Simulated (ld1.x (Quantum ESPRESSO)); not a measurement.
## K: TM pseudisation with PBEsol, scalar-relativistic reference atom.

Input for ld1.x (Quantum ESPRESSO) 7.5:

```
&input
   title='K', zed=19., rel=1, dft='PBESOL', iswitch=3,
   config='[Ar] 3d-2 4s0.5 4p0.5 4f-2',
   nld=4, rlderiv=1.85, eminld=-5.0, emaxld=5.0, deld=0.02
 /
 &inputp
   pseudotype=2, tm=.true., lloc=0,
   nlcc=.true., rcore=0.75,
   file_pseudopw='K.UPF', file_wfcaegen='ae.wfc', file_wfcncgen='nc.wfc', file_beta='beta', file_chi='chi'
 /
4
3P  2  1   6.00   0.00  1.70  1.70  0.0
3D  3  2  -2.00   0.40  1.70  1.70  0.0
4F  4  3  -2.00   0.10  1.65  1.65  0.0
3S  1  0   2.00   0.00  1.20  1.20  0.0
 &test
   configts(1)='3s2 3p6 4s0.5 4p0.5'
 /
```

Command:

```bash
ld1.x < K.in > K.out
```

Output (shortened: banner, matrices, multipoles, cross overlaps and the repeated all-electron block are left out):

```
Program LD1 v.7.5
     --------------------------- All-electron run ----------------------------

     K
     scalar relativistic calculation

     atomic number is 19.00
     dft =PBESOL   lsd =0 sic =0 latt =0  beta=0.20 tr2=1.0E-14
     Exchange-correlation= PBESOL
                           (   1   4  10   8   0   0   0)
     mesh =1165 r(mesh) = 100.03909 a.u. xmin = -7.00 dx = 0.01250
     1 Ry =  13.60569312 eV, c = 137.03599908

     n l     nl                  e(Ry)          e(Ha)          e(eV)
     1 0     1S 1( 2.00)      -258.5670      -129.2835     -3517.9830
     2 0     2S 1( 2.00)       -25.9915       -12.9957      -353.6318
     2 1     2P 1( 6.00)       -20.6289       -10.3145      -280.6705
     3 0     3S 1( 2.00)        -2.6483        -1.3242       -36.0323
     3 1     3P 1( 6.00)        -1.4370        -0.7185       -19.5514
     4 0     4S 1( 0.50)        -0.1931        -0.0966        -2.6276
     4 1     4P 1( 0.50)        -0.0819        -0.0409        -1.1138

     final scf error:  9.4E-16 reached in  26 iterations

     Etot =   -1202.514795 Ry,    -601.257397 Ha,  -16361.047272 eV

     Ekin =    1209.538017 Ry,     604.769008 Ha,   16456.603078 eV
     Encl =   -2862.527508 Ry,   -1431.263754 Ha,  -38946.670826 eV
     Eh   =     515.501498 Ry,     257.750749 Ha,    7013.755187 eV
     Exc  =     -65.026802 Ry,     -32.513401 Ha,    -884.734711 eV

     normalization and overlap integrals

     s(1S/1S) =  1.000000  <r> =   0.0811  <r2> =    0.0089  r(max) =   0.0533
     s(2S/2S) =  1.000000  <r> =   0.3881  <r2> =    0.1786  r(max) =   0.3184
     s(2P/2P) =  1.000000  <r> =   0.3508  <r2> =    0.1527  r(max) =   0.2640
     s(3S/3S) =  1.000000  <r> =   1.2691  <r2> =    1.8660  r(max) =   1.0839
     s(3P/3P) =  1.000000  <r> =   1.4324  <r2> =    2.4391  r(max) =   1.1538
     s(4S/4S) =  1.000000  <r> =   5.0165  <r2> =   29.0970  r(max) =   4.1810
     s(4P/4P) =  1.000000  <r> =   6.9783  <r2> =   56.2096  r(max) =   5.8595

     ------------------------ End of All-electron run ------------------------

     --------------------- Generating NC pseudopotential ---------------------

      Generating local pot.: lloc=0, matching radius rcloc =   1.2000

      Computing core charge for nlcc:

       r > 0.75 : true rho core
       r < 0.75 : rho core = a sin(br)/r    a=   5.97  b=   3.62

      Integrated core pseudo-charge :   2.54

      Wfc   3P  rcut= 1.700  Using Troullier-Martins method

      Wfc   3D  rcut= 1.700  Using Troullier-Martins method

      Wfc   4F  rcut= 1.658  Using Troullier-Martins method

     ------------------- End of pseudopotential generation -------------------

     Computing logarithmic derivative in   1.84380
     Computing logarithmic derivative in   1.84380
     Computing the partial wave expansion
       no projector for channel:   0
     R is outside the sphere for l=    1 j= 0.00
     R is outside the sphere for l=    2 j= 0.00
     R is outside the sphere for l=    3 j= 0.00

     ---------------------- Testing the pseudopotential ----------------------

     K
     scalar relativistic calculation

     atomic number is 19.00   valence charge is  9.00
     dft =PBESOL   lsd =0 sic =0 latt =0  beta=0.20 tr2=1.0E-14
     mesh =1165 r(mesh) = 100.03909 xmin = -7.00 dx = 0.01250

     n l     nl             e AE (Ry)        e PS (Ry)    De AE-PS (Ry)
     1 0     3S   1( 2.00)       -2.64832       -2.64836        0.00003
     2 1     3P   1( 6.00)       -1.43700       -1.43701        0.00001
     2 0     4S   1( 0.50)       -0.19312       -0.19392        0.00080
     3 1     4P   1( 0.50)       -0.08186       -0.08198        0.00012

     eps = 5.6E-15  iter =  9

     Etot =   -1202.514795 Ry,    -601.257397 Ha,  -16361.047272 eV
     Etotps =   -59.076002 Ry,     -29.538001 Ha,    -803.769956 eV

     Ekin =      20.202594 Ry,      10.101297 Ha,     274.870293 eV
     Encl =    -109.046067 Ry,     -54.523034 Ha,   -1483.647329 eV
     Ehrt =      44.867231 Ry,      22.433615 Ha,     610.449771 eV
     Ecxc =     -11.557595 Ry,      -5.778797 Ha,    -157.249088 eV
     (Ecc =      -2.447739 Ry,      -1.223869 Ha,     -33.303184 eV)
     Epseu=      -3.542164 Ry,      -1.771082 Ha,     -48.193603 eV

     ---------------------- End of pseudopotential test ----------------------
```

ld1.x takes every shell without a wave as core, so the model core holds the 4p, 4s electrons as well and exchange and correlation see them twice. This cancels in the reference configuration, but the file is broken for other ones, and its errors say nothing about a proper core correction.

Generation and configuration tests took about 1.2 s on one core of a shared server CPU.

Transferability test of the new file with ld1.x, input:

```
&input
   title='K', zed=19., rel=1, dft='PBESOL', iswitch=2,
   config='[Ar] 3d-2 4s0.5 4p0.5 4f-2'
 /
 &test
   file_pseudo='K.UPF', nconf=7,
   configts(1)='3s2 3p6 4s0.5 4p0.5',
   configts(2)='3s2 3p6 4s1 4p0',
   configts(3)='3s2 3p6 4s0 4p0',
   configts(4)='3s2 3p6 4s0.5 4p0',
   configts(5)='3s1 3p6 4s1 4p0',
   configts(6)='3s2 3p6 4s0 4p1',
   configts(7)='3s2 3p5 4s1 4p0'
 /
```

```bash
ld1.x < K.test.in > K.test.out
```

Pseudopotential blocks of its output, shortened (energy terms left out):

```
     ---------------------- Testing the pseudopotential ----------------------

     n l     nl             e AE (Ry)        e PS (Ry)    De AE-PS (Ry)
     1 0     3S   1( 2.00)       -2.64832       -2.64836        0.00003
     2 1     3P   1( 6.00)       -1.43700       -1.43701        0.00001
     2 0     4S   1( 0.50)       -0.19312       -0.19392        0.00080
     3 1     4P   1( 0.50)       -0.08186       -0.08198        0.00012

     eps = 4.6E-15  iter =  9

     Etot =   -1202.514795 Ry,    -601.257397 Ha,  -16361.047272 eV
     Etotps =   -59.076002 Ry,     -29.538001 Ha,    -803.769954 eV

     ---------------------- End of pseudopotential test ----------------------

          ---------------------- Testing the pseudopotential ----------------------

     n l     nl             e AE (Ry)        e PS (Ry)    De AE-PS (Ry)
     1 0     3S   1( 2.00)       -2.59207       -2.59681        0.00474
     2 1     3P   1( 6.00)       -1.38156       -1.38617        0.00461
     2 0     4S   1( 1.00)       -0.16913       -0.17103        0.00191
     3 1     4P   1( 0.00)       -0.05841       -0.06388        0.00547  !

     eps = 1.9E-15  iter = 14

     Etot =   -1202.570258 Ry,    -601.285129 Ha,  -16361.801890 eV
     Etotps =   -59.130778 Ry,     -29.565389 Ha,    -804.515222 eV
     dEtot_ae =      -0.055463 Ry
     dEtot_ps =      -0.054776 Ry,   Delta E=      -0.000687 Ry

     ---------------------- End of pseudopotential test ----------------------

          ---------------------- Testing the pseudopotential ----------------------

     n l     nl             e AE (Ry)        e PS (Ry)    De AE-PS (Ry)
     1 0     3S   1( 2.00)       -3.03828       -3.04096        0.00268
     2 1     3P   1( 6.00)       -1.82492       -1.82774        0.00282
     2 0     4S   1( 0.00)       -0.44603       -0.48757        0.04154  !
     3 1     4P   1( 0.00)       -0.26939       -0.14483       -0.12456  !

     eps = 3.7E-15  iter =  9

     Etot =   -1202.260299 Ry,    -601.130150 Ha,  -16357.584684 eV
     Etotps =   -58.805244 Ry,     -29.402622 Ha,    -800.086101 eV
     dEtot_ae =       0.254496 Ry
     dEtot_ps =       0.270758 Ry,   Delta E=      -0.016263 Ry

     ---------------------- End of pseudopotential test ----------------------

          ---------------------- Testing the pseudopotential ----------------------

     n l     nl             e AE (Ry)        e PS (Ry)    De AE-PS (Ry)
     1 0     3S   1( 2.00)       -2.79864       -2.80438        0.00574  !
     2 1     3P   1( 6.00)       -1.58723       -1.59278        0.00555  !
     2 0     4S   1( 0.50)       -0.30858       -0.32368        0.01510  !
     3 1     4P   1( 0.00)       -0.17176       -0.19399        0.02223  !

     eps = 3.0E-15  iter = 14

     Etot =   -1202.451145 Ry,    -601.225572 Ha,  -16360.181272 eV
     Etotps =   -59.007733 Ry,     -29.503867 Ha,    -802.841108 eV
     dEtot_ae =       0.063650 Ry
     dEtot_ps =       0.068269 Ry,   Delta E=      -0.004619 Ry

     ---------------------- End of pseudopotential test ----------------------

          ---------------------- Testing the pseudopotential ----------------------

     n l     nl             e AE (Ry)        e PS (Ry)    De AE-PS (Ry)
     1 0     3S   1( 1.00)       -3.59287       -3.59319        0.00032
     2 1     3P   1( 6.00)       -2.34127       -2.34239        0.00112
     2 0     4S   1( 1.00)       -0.63462       -0.63754        0.00292
     3 1     4P   1( 0.00)       -0.42465       -0.43273        0.00809  !

     eps = 9.2E-15  iter = 10

     Etot =   -1199.490782 Ry,    -599.745391 Ha,  -16319.903484 eV
     Etotps =   -56.047535 Ry,     -28.023767 Ha,    -762.565558 eV
     dEtot_ae =       3.024013 Ry
     dEtot_ps =       3.028467 Ry,   Delta E=      -0.004455 Ry

     ---------------------- End of pseudopotential test ----------------------

          ---------------------- Testing the pseudopotential ----------------------

     n l     nl             e AE (Ry)        e PS (Ry)    De AE-PS (Ry)
     1 0     3S   1( 2.00)       -2.70245       -2.69832       -0.00413
     2 1     3P   1( 6.00)       -1.49023       -1.48616       -0.00406
     2 0     4S   1( 0.00)       -0.21396       -0.21444        0.00049
     3 1     4P   1( 1.00)       -0.10042       -0.09764       -0.00278

     eps = 9.0E-15  iter = 11

     Etot =   -1202.458727 Ry,    -601.229363 Ha,  -16360.284430 eV
     Etotps =   -59.018823 Ry,     -29.509411 Ha,    -802.991992 eV
     dEtot_ae =       0.056068 Ry
     dEtot_ps =       0.057179 Ry,   Delta E=      -0.001111 Ry

     ---------------------- End of pseudopotential test ----------------------

          ---------------------- Testing the pseudopotential ----------------------

     n l     nl             e AE (Ry)        e PS (Ry)    De AE-PS (Ry)
     1 0     3S   1( 2.00)       -3.55298       -3.55440        0.00142
     2 1     3P   1( 5.00)       -2.30532       -2.30706        0.00174
     2 0     4S   1( 1.00)       -0.63110       -0.63387        0.00276
     3 1     4P   1( 0.00)       -0.42319       -0.43107        0.00788  !

     eps = 6.8E-15  iter = 11

     Etot =   -1200.740419 Ry,    -600.370209 Ha,  -16336.905655 eV
     Etotps =   -57.296618 Ry,     -28.648309 Ha,    -779.560199 eV
     dEtot_ae =       1.774376 Ry
     dEtot_ps =       1.779384 Ry,   Delta E=      -0.005008 Ry

     ---------------------- End of pseudopotential test ----------------------
```
